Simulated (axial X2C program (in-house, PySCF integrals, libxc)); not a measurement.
# Excited states of AcO⁺ by EOM-EE-CCSD

Calculated with an axial X2C code built on PySCF integrals: two-component X2C with atomic mean-field Coulomb and Gaunt terms, Gaussian nuclei, basis Ac dyall-cv3z, O dyall-av3z with contracted cores.

R = 1.898 Å (near the PBE0 minimum at charge 1 of the determinant lowest at the starting distance; the state shown can have its own minimum elsewhere).

Hartree–Fock spinors of AcO⁺ (one of each Kramers pair; a window near the gap, which can cut inner shells):

| ω | occupied | ε (eV) | character |
| --- | --- | --- | --- |
| 3/2 | yes | -28.76 | 93% Ac p, 3% O p, 3% O d |
| 1/2 | yes | -26.88 | 59% Ac p, 16% O s, 12% O p |
| 1/2 | yes | -15.88 | 76% O p, 14% Ac d, 6% Ac f |
| 3/2 | yes | -15.74 | 75% O p, 15% Ac d, 6% Ac f |
| 1/2 | yes | -15.04 | 62% O p, 18% Ac d, 10% Ac p |
| 1/2 | no | -4.97 | 73% Ac s, 13% Ac p, 5% O p |
| 1/2 | no | -3.35 | 68% Ac p, 26% Ac d, 4% O p |
| 3/2 | no | -3.17 | 97% Ac d |
| 5/2 | no | -3.11 | 97% Ac d, 2% Ac f |
| 3/2 | no | -3.11 | 70% Ac p, 24% Ac d, 4% O p |
| 1/2 | no | -2.65 | 51% Ac p, 37% Ac d, 4% Ac s |

Vertical excitation energies from the closed-shell determinant state of AcO⁺:

```json
{"Ω": "0⁻", "excitation (eV)": "3.107", "cm⁻¹": "25064", "hole of the leading pair": "63% O pσ, 17% Ac dσ, 8% Ac pσ", "particle of the leading pair": "71% Ac sσ, 9% Ac dσ, 7% O pσ", "weight of the pair (for Ω = 0 its time-reversed partner can hold as much again)": "0.46", "singles weight": "0.92"}
{"Ω": "1", "excitation (eV)": "3.110", "cm⁻¹": "25085", "hole of the leading pair": "63% O pσ, 17% Ac dσ, 8% Ac pσ", "particle of the leading pair": "71% Ac sσ, 9% Ac dσ, 7% O pσ", "weight of the pair (for Ω = 0 its time-reversed partner can hold as much again)": "0.92", "singles weight": "0.92"}
{"Ω": "0⁺", "excitation (eV)": "3.220", "cm⁻¹": "25972", "hole of the leading pair": "63% O pσ, 17% Ac dσ, 8% Ac pσ", "particle of the leading pair": "71% Ac sσ, 9% Ac dσ, 8% O pσ", "weight of the pair (for Ω = 0 its time-reversed partner can hold as much again)": "0.46", "singles weight": "0.92"}
{"Ω": "2", "excitation (eV)": "3.940", "cm⁻¹": "31780", "hole of the leading pair": "75% O pπ, 15% Ac dπ", "particle of the leading pair": "72% Ac sσ, 10% Ac dσ, 7% O pσ", "weight of the pair (for Ω = 0 its time-reversed partner can hold as much again)": "0.91", "singles weight": "0.92"}
{"Ω": "1", "excitation (eV)": "3.968", "cm⁻¹": "32003", "hole of the leading pair": "75% O pπ, 15% Ac dπ", "particle of the leading pair": "72% Ac sσ, 10% Ac dσ, 7% O pσ", "weight of the pair (for Ω = 0 its time-reversed partner can hold as much again)": "0.84", "singles weight": "0.92"}
{"Ω": "0⁻", "excitation (eV)": "4.065", "cm⁻¹": "32785", "hole of the leading pair": "75% O pπ, 14% Ac dπ", "particle of the leading pair": "72% Ac sσ, 10% Ac dσ, 7% O pσ", "weight of the pair (for Ω = 0 its time-reversed partner can hold as much again)": "0.45", "singles weight": "0.92"}
{"Ω": "0⁺", "excitation (eV)": "4.068", "cm⁻¹": "32810", "hole of the leading pair": "74% O pπ, 14% Ac dπ", "particle of the leading pair": "72% Ac sσ, 10% Ac dσ, 7% O pσ", "weight of the pair (for Ω = 0 its time-reversed partner can hold as much again)": "0.45", "singles weight": "0.92"}
{"Ω": "1", "excitation (eV)": "4.114", "cm⁻¹": "33181", "hole of the leading pair": "75% O pπ, 14% Ac dπ", "particle of the leading pair": "71% Ac sσ, 10% Ac dσ, 8% O pσ", "weight of the pair (for Ω = 0 its time-reversed partner can hold as much again)": "0.85", "singles weight": "0.91"}
{"Ω": "1", "excitation (eV)": "4.291", "cm⁻¹": "34611", "hole of the leading pair": "63% O pσ, 18% Ac dσ, 9% Ac pσ", "particle of the leading pair": "97% Ac dδ", "weight of the pair (for Ω = 0 its time-reversed partner can hold as much again)": "0.92", "singles weight": "0.92"}
{"Ω": "2", "excitation (eV)": "4.325", "cm⁻¹": "34885", "hole of the leading pair": "63% O pσ, 18% Ac dσ, 9% Ac pσ", "particle of the leading pair": "97% Ac dδ", "weight of the pair (for Ω = 0 its time-reversed partner can hold as much again)": "0.88", "singles weight": "0.92"}
```

This point took 86 s on 1 thread of Intel(R) Xeon(R) 6975P-C (Granite Rapids) (shared host).

Reference electrons by ω block (each with its −ω partner): 1/2: 28, 3/2: 14, 5/2: 5, 7/2: 1. 16 electrons of AcO⁺ correlated (inner shells frozen), 88 natural virtual spinors (a truncated set); levels can be off by some tenths of an eV. Roots sought by Ω: (0: 5, 1: 4, 2: 3, 3: 1); the list ends where they run out and leaves out roots under 60 % singles weight. The solver can skip a root, and states that need a further excitation, which the method places far too high, are missing though they may lie low or lowest. T1 of the reference 0.023 (Lee–Taylor). Some roots did not converge and are left out. Number of frozen shells: Ac 5 s, 4 p, 3 d, 1 f; O 1 s.
